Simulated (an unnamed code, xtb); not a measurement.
## Relative energy of two structures of CH5AlSn

We compare a, a singlet given by its coordinates, with b, a singlet given by its coordinates. Both are isolated molecules in the gas phase, relaxed with r2SCAN-D4/def2-SVP.

a (Å):

```yaml
atoms:
  - { symbol: C, position_ang: [0.9329, 0.8940, 1.9650] }
  - { symbol: Al, position_ang: [-0.0149, -0.3724, 0.8081] }
  - { symbol: Sn, position_ang: [-1.7844, -1.5288, -0.5235] }
  - { symbol: H, position_ang: [0.2553, 1.6909, 2.3141] }
  - { symbol: H, position_ang: [1.3496, 0.3906, 2.8530] }
  - { symbol: H, position_ang: [1.7716, 1.3719, 1.4323] }
  - { symbol: H, position_ang: [-1.1455, 0.3149, -0.4615] }
  - { symbol: H, position_ang: [-1.6890, -0.9124, 1.3264] }
```

Close contacts (Å): C1–Al2 1.96, Al2–Sn3 2.50, C1–H4 1.10, C1–H5 1.10, C1–H6 1.10, Al2–H7 1.83, Al2–H8 1.83, Sn3–H7 1.95, Sn3–H8 1.95.

b (Å):

```xyz
8

C     0.1806    1.2863    1.4875
Al   -0.2205   -0.6409    1.6880
Sn   -0.3464    1.1335   -0.6288
H     1.2769    1.4380    1.5615
H    -0.3178    2.1419    1.9681
H     1.0172   -1.6133    1.9386
H    -1.7400   -1.0886    1.9102
H    -0.2407   -0.7267   -0.2566
```

Close contacts (Å): C1–Al2 1.98, C1–Sn3 2.19, Al2–Sn3 2.92, C1–H4 1.11, C1–H5 1.10, Al2–H6 1.59, Al2–H7 1.60, Al2–H8 1.95, Sn3–H8 1.90.

Energies in hartree; the thermal terms are from r2SCAN-D4/def2-SVP harmonic frequencies (ideal gas, rigid rotor, one conformer each, 298.15 K, 1 atm) and include the zero-point energy:

```
                               a           b
E, CCSD(T)/def2-TZVP  −496.662829  −496.644385
   zero-point energy     0.048318     0.043924
        H(298 K) − E     0.055297     0.050686
        G(298 K) − E     0.017438     0.013772
```

Work out ΔE, ΔE₀, ΔH and ΔG for a → b in kcal/mol (1 Eh = 627.51 kcal/mol) and the equilibrium ratio [b]/[a].

1. ΔE = −496.644385 − (−496.662829) = +0.018444 Eh = +11.57 kcal/mol.
2. ΔE₀ = ΔE + ΔZPE = +0.018444 + (−0.004394) Eh = +8.82 kcal/mol.
3. ΔH = ΔE + (−0.004611) Eh = +8.68 kcal/mol.
4. ΔG = ΔE + (−0.003666) Eh = +9.27 kcal/mol, so ΔS = (ΔH − ΔG)/T = −8.3 J/(mol K).
5. kT = 0.9442 mEh, so K = [b]/[a] = exp(−ΔG/kT) = exp(−15.65) ≈ 1.6 × 10^−7.

Structure a is favoured at this temperature. An error of 1 kcal/mol in ΔG would change K by a factor of 5.4. Mirror images and further conformers aren't counted.

Other levels gave ΔE = +15.3 (r2SCAN-D4/def2-SVP); +5.4 (HF/def2-TZVP); +11.8 (MP2/def2-TZVP) kcal/mol. The correlated steps freeze 10 core orbitals; the filled d shell of Sn is correlated, in a basis made for valence electrons. Atoms past krypton carry core potentials in the def2 sets, without spin–orbit terms. Programs: unnamed code.
